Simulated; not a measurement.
The input (input.yaml):

```yaml
crystal:
  periodic: [false, false, false]
  atoms:
    - { symbol: Zr, position_ang: [0.0, 0.0, 0.0] }
    - { symbol: Cl, position_ang: [0.0, 0.0, 2.77] }
    - { symbol: O, position_ang: [1.952, 0.0, -0.6893] }
    - { symbol: H, position_ang: [2.2684, -0.9521, -0.806] }
    - { symbol: F, position_ang: [-0.9326, 1.6157, -0.6593] }
    - { symbol: O, position_ang: [-0.975, -1.6891, -0.6893] }
    - { symbol: H, position_ang: [-1.4296, -2.1548, 0.0831] }
    - { symbol: Cl, position_ang: [0.0, 0.0, 5.11] }
magnetization:
  spin_polarized: true
  initial_magnetization: 1
basis:
  gaussian: { orbitals: def2-SVP }
hamiltonian:
  xc: hf
relax:
  f_tol: 0.15
  max_steps: 25
  restrain:
    - { distance: [1, 7], at: 2.04, k: 30.0 }
    - { distance: [0, 1], at: 3.72, k: 30.0 }
```

Command:

```bash
$ dft run input.yaml --threads 4 --pin off --max-ram 5120MiB --backend cpu --events-out ev --progress --plain --runs-dir out
```

Hardware: 4 threads of Arm Neoverse V1, with other jobs on the host.

Question: Roughly how long does this run take, and how much memory?

Answer: 23 s, with a peak of 0.59 GiB, for 8 ionic steps.
